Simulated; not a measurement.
Q: Coulomb parameter of the 5f shell of the californium ion Cf3+ in the model configuration [Rn] 5f7 6d2, as a second difference U = [E(n + 0.5) + E(n - 0.5) - 2 E(n)] / (0.5)^2 with all orbitals relaxed. "Bare": the charge of the atom changes with n. "Screened": the 6d shell takes up the change at fixed total charge, which measures U(5f,5f) + U(6d,6d) - 2 U(5f,6d). Calculated with a radial shooting solver on a logarithmic mesh with Libxc functionals: scalar-relativistic Kohn-Sham, BLYP, spin-unpolarised, spherical densities, point nucleus. Estimate both.

A: U(bare) = 15.918 eV, U(screened by 6d) = 3.257 eV, against the Slater integral F0(5f,5f) = 23.264 eV with frozen orbitals.

Time and hardware: 5 timed runs behind this took 0.26 to 0.27 s of wall time each (median 0.26 s), on one thread (processor not recorded).
